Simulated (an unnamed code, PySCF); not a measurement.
Reaction 4 R1 + R2 → P1, each structure at its B3LYP-D3(BJ)/def2-TZVP stationary point, reached from a drawn start (curvature not checked).
P1, ClH9O4 (SMILES O.O.O.[Cl-].[OH3+]) (charge 0, multiplicity 1):
```xyz
14

O      0.01917    -0.01368    -1.44865
H      0.96827    -0.03710    -1.03312
H     -0.42089     0.79802    -0.99704
H     -0.45623    -0.83032    -1.03592
O      2.14555    -0.13116    -0.08183
H      1.66408    -0.14954     0.78942
H      2.78808     0.58445    -0.03147
O     -0.84194     1.86554     0.02667
H     -0.62844     1.37934     0.87172
H     -1.73386     2.21654     0.11204
O     -0.96379    -1.90373    -0.07593
H     -0.71760    -1.49020     0.79646
H     -1.88113    -2.18759    -0.01390
Cl     0.05883    -0.10056     2.12176
```
R1, H2O (SMILES O) (charge 0, multiplicity 1):
```xyz
3

O      0.000     0.000     0.390
H      0.000     0.765    -0.195
H      0.000    -0.765    -0.195
```
R2: HCl (SMILES Cl), charge 0, multiplicity 1.

P less R. No zero-point or thermal terms. One arrangement of each flexible species, with no search for the lowest. No counterpoise correction.

Frozen-core correlation throughout.

Programs: unnamed code; PySCF for M06-2X and the D3/D4 terms. No computed number here is a measurement.

| level | reaction energy (kJ/mol) |
|---|---|
| HF/aug-cc-pV(T+d)Z | -58.2 |
| SVWN5/def2-TZVPPD | -306.3 |
| B3LYP/def2-TZVPPD | -135.9 |
| PBE0-D3(BJ)/def2-TZVPPD | -178.1 |
| BHLYP-D4/def2-TZVPPD | -154.8 |
| M06-2X/def2-TZVPPD | -169.4 |
| CAM-B3LYP-D3(BJ)/def2-TZVPPD | -174.0 |
| CAM-B3LYP-D4/def2-TZVPPD | [?] |
| B2PLYP-D4/def2-TZVPPD | [?] |

Problem. Complete the blanks.

Solution. 
- CAM-B3LYP-D4/def2-TZVPPD, reaction energy (kJ/mol): -173.8
- B2PLYP-D4/def2-TZVPPD, reaction energy (kJ/mol): -153.6
